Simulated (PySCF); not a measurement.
**$^{29}$Si chemical shifts**

[PySCF 2.14: GFN2-xTB geometry; shielding tensors at PBE0/pcSseg-1 (GIAO); no relativistic terms; fast rotation and ring inversion assumed for equivalent nuclei; in vacuum; single conformer]

Shieldings were converted by a linear fit to measured shifts: $^{29}$Si: δ = 279.94 − 0.822σ (rms 8.9 ppm, 72 shifts, 25.8 ppm with the 6 outliers that the fit left out vs TMS, solution or neat liquid). A few per cent of atoms miss by over 2 rms, more outside the fitted compound classes.

Problem. Give the $^{29}$Si shifts of `C[SiH2]C[Si@@H](C#N)N(C)C`, `N[Si@@H]1C[SiH2]OC[SiH2]N1`, `C[Si@H]([SiH3])C[SiH2]S[SiH3]`, `C=C1O[SiH2]C=C[C@H]1O`, `C/C=C/[Si@H]1CCN[SiH2]N1`, `C=C[Si]1(S[SiH3])CC1`, `C=CCc1csc([SiH3])c1`, `Cc1ccc(O[SiH3])o1`.

Solution. 
```
                                                          compound                                             environment  δ (ppm)
 [CH3:1][SiH2:2][CH2:3][Si@@H:4]([C:5]#[N:6])[N:7]([CH3:8])[CH3:9]                        Si4: silicon bonded to 2 C, N, H    -36.6
 [CH3:1][SiH2:2][CH2:3][Si@@H:4]([C:5]#[N:6])[N:7]([CH3:8])[CH3:9]                         Si2: silicon bonded to 2 C, 2 H    -43.3
       [NH2:1][Si@@H:2]1[CH2:3][SiH2:4][O:5][CH2:6][SiH2:7][NH:8]1  Si2: silicon bonded to C, 2 N, H, in a 7-membered ring    -21.5
       [NH2:1][Si@@H:2]1[CH2:3][SiH2:4][O:5][CH2:6][SiH2:7][NH:8]1  Si4: silicon bonded to C, O, 2 H, in a 7-membered ring    -25.4
       [NH2:1][Si@@H:2]1[CH2:3][SiH2:4][O:5][CH2:6][SiH2:7][NH:8]1  Si7: silicon bonded to C, N, 2 H, in a 7-membered ring    -35.5
             [CH3:1][Si@H:2]([SiH3:3])[CH2:4][SiH2:5][S:6][SiH3:7]                        Si5: silicon bonded to C, S, 2 H    -28.7
             [CH3:1][Si@H:2]([SiH3:3])[CH2:4][SiH2:5][S:6][SiH3:7]                       Si2: silicon bonded to 2 C, Si, H    -46.7
             [CH3:1][Si@H:2]([SiH3:3])[CH2:4][SiH2:5][S:6][SiH3:7]                           Si7: silicon bonded to S, 3 H    -56.6
             [CH3:1][Si@H:2]([SiH3:3])[CH2:4][SiH2:5][S:6][SiH3:7]                          Si3: silicon bonded to Si, 3 H   -104.0
                                             C=C1O[SiH2]C=C[C@H]1O       silicon bonded to C, O, 2 H, in a 6-membered ring    -33.5
[CH3:1]/[CH:2]=[CH:3]/[Si@H:4]1[CH2:5][CH2:6][NH:7][SiH2:8][NH:9]1  Si4: silicon bonded to 2 C, N, H, in a 6-membered ring    -29.7
[CH3:1]/[CH:2]=[CH:3]/[Si@H:4]1[CH2:5][CH2:6][NH:7][SiH2:8][NH:9]1   Si8: silicon bonded to 2 N, 2 H, in a 6-membered ring    -37.1
               [CH2:1]=[CH:2][Si:3]1([S:4][SiH3:5])[CH2:6][CH2:7]1                           Si5: silicon bonded to S, 3 H    -56.5
               [CH2:1]=[CH:2][Si:3]1([S:4][SiH3:5])[CH2:6][CH2:7]1     Si3: silicon bonded to 3 C, S, in a 3-membered ring    -63.8
                                               C=CCc1csc([SiH3])c1                                silicon bonded to C, 3 H    -71.8
                                                 Cc1ccc(O[SiH3])o1                                silicon bonded to O, 3 H    -39.0
```

Timing: 8 timed runs behind this (PBE0/pcSseg-1 NMR shielding; inputs of 16 to 23 atoms) took 24 s to 1.7 min of wall time each (median 49 s), on one thread of various Arm Neoverse and Intel Xeon processors (where recorded). Some hosts were shared with other jobs.
